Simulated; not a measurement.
All-electron atom: Mc in [Rn] 5f14 6d10 7s2 7p3 (a chosen configuration; the ground configuration is not known). Method: scalar-relativistic Kohn-Sham, PBE, spin-polarised, spherical densities, finite nucleus; open shells are filled with parallel spins first (spin-orbit coupling, left out, can overturn this in heavy ions); Fermi nuclear charge, rms radius 6.1 fm (estimated from 0.836 A^(1/3) + 0.57 fm); computed with a radial shooting solver on a logarithmic mesh with Libxc functionals.

Radial electron density D(r) = 4 pi r^2 rho(r):

```
   r/bohr * D(r) (the largest magnitude, 244, reaches the edge; | marks zero)
0.0009719 |                 *
 0.001338 |                      *
 0.001858 |                             *
 0.002559 |                                   *
 0.003524 |                                       *
 0.004853 |                                         *
 0.006683 |                                       *
 0.009203 |                                   *
  0.01267 |                                  *
  0.01745 |                                        *
  0.02423 |                                                   *
  0.03337 |                                                     *
  0.04595 |                                            *
  0.06328 |                                             *
  0.08714 |                                                      *
     0.12 |                                           *
   0.1653 |                                      *
   0.2276 |                                        *
   0.3159 |                     *
   0.4351 |                 *
   0.5992 |              *
   0.8251 |       *
    1.136 |    *
    1.565 |  *
    2.155 |*
    2.968 *
     4.12 *
    5.673 *
    7.813 *
    10.76 *
```

D(r) has 5 maxima, at r = 0.00478, 0.0296, 0.0871, 0.203, 0.468 bohr, and minima at 0.0116, 0.0526, 0.148, 0.386 bohr, inside which lie 1.77, 10.40, 30.18, 62.90 electrons.

Time and hardware: the calculation behind this needed 0.52 s of wall time on one thread (processor not recorded).
